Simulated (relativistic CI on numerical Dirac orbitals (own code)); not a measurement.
Line list: Electric-dipole lines, Ra69+

Method of calculation: Dirac-Coulomb-Breit CI, separate exchange-only KLI orbitals for each configuration, model QED, unscaled Slater integrals (own radial code, finite nucleus).

Configuration list (outside the closed core [Ne]): 3s²3p⁶3d, 3s²3p⁵3d², 3s3p⁶3d², 3s²3p⁶4s, 3s²3p⁶4p, 3s²3p⁶4d, 3s²3p⁵3d4s, 3s²3p⁶4f, 3s²3p⁵3d4p, 3s²3p⁵3d4d, 3s²3p⁵3d4f, 3s3p⁶3d4s, 3p⁶3d²4p, 3s3p⁶3d4p, 3s²3p⁶5s, 3s²3p⁶5p, 3s3p⁶3d4d, 3s²3p⁶5d, 3s3p⁶3d4f, 3s²3p⁶5f, 3s²3p⁶5g, 3p⁶3d³, 3p⁵3d⁴, 3p⁵3d³4s, 3p⁶3d²4s, 3p⁵3d²4s², 3p⁶3d²4d, 3p⁵3d³4d, 3p⁵3d²4s4d. Double excitations out of closed p, d and f shells are left out; levels of such configurations are missing from the list, as are those of other unlisted configurations, and high levels can miss mixing partners. These lack a partner that the ground configuration has and come out too high: 3s²3p⁵3d4p, 3s²3p⁵3d4f.

```tsv
λ vac (Å)	Lower	Upper	A (s⁻¹)	log gf	S velocity/length
2.9670	3s²3p⁶3d ²D5/2 [2]	3s²3p⁵3d4d ²F°7/2 [374]	9.49e+13	0.00	0.97
2.9758	3s²3p⁶3d ²D5/2 [2]	3s²3p⁵3d4d ²D°5/2 [366]	1.18e+14	-0.03	0.96
2.9791	3s²3p⁶3d ²D3/2 [1]	3s²3p⁵3d4d ²P°1/2 [283]	3.98e+14	0.02	0.97
2.9809	3s²3p⁶3d ²D3/2 [1]	3s²3p⁵3d4d ²D°3/2 [282]	3.26e+14	0.24	0.96
2.9811	3s²3p⁶3d ²D5/2 [2]	3s²3p⁵3d4d ²F°7/2 [360]	2.92e+14	0.49	0.97
2.9816	3s²3p⁶3d ²D3/2 [1]	3s²3p⁵3d4d ²F°5/2 [281]	3.56e+14	0.45	0.97
2.9818	3s²3p⁶3d ²D5/2 [2]	3s²3p⁵3d4d ²P°3/2 [358]	3.95e+14	0.32	0.97
2.9894	3s²3p⁶3d ²D5/2 [2]	3s²3p⁵3d4d ²D°5/2 [345]	2.29e+14	0.27	0.95
3.1260	3s²3p⁵3d² ⁴D°3/2 [3]	3s²3p⁵3d4f ⁴F5/2 [321]	3.05e+14	0.43	0.97
3.1261	3s²3p⁵3d² ⁴F°5/2 [5]	3s²3p⁵3d4f ²G7/2 [324]	2.04e+14	0.38	0.98
3.1264	3s²3p⁶3d ²D3/2 [1]	3s²3p⁶4f ²F°5/2 [246]	3.98e+14	0.54	0.99
3.1276	3s²3p⁵3d² ⁴F°5/2 [5]	3s²3p⁵3d4f ⁴G7/2 [323]	2.94e+14	0.54	0.98
3.1283	3s²3p⁵3d² ⁴D°5/2 [8]	3s²3p⁵3d4f ⁴F7/2 [399]	1.52e+14	0.25	0.97
3.1289	3s²3p⁵3d² ⁴D°5/2 [8]	3s²3p⁵3d4f ⁴D5/2 [398]	2.08e+14	0.26	0.97
3.1296	3s²3p⁵3d² ²G°7/2 [6]	3s²3p⁵3d4f ²H9/2 [322]	6.30e+14	0.97	0.99
3.1300	3s²3p⁵3d² ⁴D°1/2 [4]	3s²3p⁵3d4f ⁴F3/2 [320]	5.24e+14	0.49	0.97
3.1312	3s²3p⁵3d² ⁴G°9/2 [9]	3s²3p⁵3d4f ²H11/2 [400]	3.28e+14	0.76	0.99
3.1331	3s²3p⁵3d² ⁴F°5/2 [5]	3s²3p⁵3d4f ⁴F5/2 [321]	2.09e+14	0.27	0.96
3.1333	3s²3p⁵3d² ⁴D°3/2 [3]	3s²3p⁵3d4f ⁴F3/2 [312]	1.74e+14	0.01	0.97
3.1335	3s²3p⁵3d² ⁴D°3/2 [3]	3s²3p⁵3d4f ²D5/2 [311]	1.79e+14	0.20	0.99
3.1359	3s²3p⁵3d² ⁴F°7/2 [10]	3s²3p⁵3d4f ⁴F7/2 [399]	1.77e+14	0.32	0.97
3.1364	3s²3p⁵3d² ²G°7/2 [6]	3s²3p⁵3d4f ²F7/2 [319]	1.56e+14	0.26	0.99
3.1452	3s²3p⁵3d² ²P°3/2 [7]	3s²3p⁵3d4f ²P3/2 [327]	4.04e+14	0.38	0.97
3.1455	3s²3p⁵3d² ²P°3/2 [7]	3s²3p⁵3d4f ²D5/2 [326]	3.71e+14	0.52	0.99
3.2467	3s²3p⁶3d ²D5/2 [2]	3s²3p⁶4f ²F°7/2 [248]	4.18e+14	0.72	0.99
3.2507	3s²3p⁵3d² ⁴G°9/2 [9]	3s²3p⁵3d4f ²H11/2 [328]	3.36e+14	0.80	0.99
3.2543	3s²3p⁵3d² ⁴F°7/2 [10]	3s²3p⁵3d4f ⁴F9/2 [329]	3.13e+14	0.70	0.99
3.2546	3s²3p⁵3d² ⁴D°3/2 [11]	3s²3p⁵3d4f ²F5/2 [332]	2.81e+14	0.43	0.98
3.2547	3s²3p⁵3d² ⁴D°5/2 [8]	3s²3p⁵3d4f ²G7/2 [324]	2.37e+14	0.48	0.98
3.2563	3s²3p⁵3d² ⁴D°5/2 [8]	3s²3p⁵3d4f ⁴G7/2 [323]	1.23e+14	0.19	0.98
3.2568	3s²3p⁵3d² ²G°7/2 [14]	3s²3p⁵3d4f ²G9/2 [334]	2.08e+14	0.52	0.98
3.2568	3s²3p⁵3d² ⁴P°5/2 [12]	3s²3p⁵3d4f ⁴D7/2 [331]	2.81e+14	0.55	0.98
3.2587	3s²3p⁵3d² ²H°11/2 [13]	3s²3p⁵3d4f ²I13/2 [330]	3.16e+14	0.85	0.99
3.2634	3s²3p⁵3d² ²F°7/2 [16]	3s²3p⁵3d4f ⁴G9/2 [339]	2.86e+14	0.66	0.98
3.2649	3s²3p⁵3d² ²G°9/2 [18]	3s²3p⁵3d4f ⁴H11/2 [348]	3.01e+14	0.76	0.98
3.2651	3s²3p⁵3d² ⁴D°5/2 [17]	3s²3p⁵3d4f ⁴D7/2 [341]	1.86e+14	0.38	0.99
10.456	3s²3p⁶3d ²D3/2 [1]	3s²3p⁵3d² ²D°3/2 [34]	2.30e+13	0.18	0.87
10.487	3s²3p⁶3d ²D5/2 [2]	3s²3p⁵3d² ²P°3/2 [42]	1.51e+13	0.00	0.91
10.561	3s²3p⁶3d ²D5/2 [2]	3s²3p⁵3d² ²F°7/2 [41]	1.33e+13	0.25	0.86
10.598	3s²3p⁶3d ²D5/2 [2]	3s²3p⁵3d² ²D°5/2 [40]	1.49e+13	0.18	0.86
11.214	3s²3p⁵3d² ²H°11/2 [13]	3s3p⁶3d² ²G9/2 [54]	1.27e+13	0.38	1.00
11.262	3s²3p⁵3d² ²G°7/2 [6]	3s3p⁶3d² ⁴F5/2 [44]	1.39e+13	0.20	0.97
11.288	3s²3p⁵3d² ⁴G°9/2 [9]	3s3p⁶3d² ⁴F7/2 [51]	1.24e+13	0.28	0.99
22.163	3s²3p⁶3d ²D5/2 [2]	3s²3p⁵3d² ²D°5/2 [30]	2.88e+12	0.11	0.74
22.223	3s²3p⁶3d ²D3/2 [1]	3s²3p⁵3d² ²F°5/2 [21]	2.53e+12	0.05	0.75
```

Terms are leading LS components. Brackets give the number of a level in order of energy, since labels repeat. The list gives strong lines, with weight on those to low levels, among the lowest 400 of 2758 levels, so that lines to higher ones, which can be the strongest, are missing. Levels whose partners in the same complex of configurations lie outside the list can be far off, and so can their lines. Rates are taken at the computed energies, electric ones in the length gauge. A velocity-to-length ratio far from 1 marks an uncertain rate.

At this charge energies of transitions that change n are usually good to better than 1 %, and those within a shell (Δn = 0) to a few per cent.

LS names give the leading component of a level, which can be under half, so a name can repeat, a term be missing and a line seem to break the LS rules.

The run behind this took 2.7 s (wall time) on one thread of Arm Neoverse V2. The host was shared, so the time is rough.
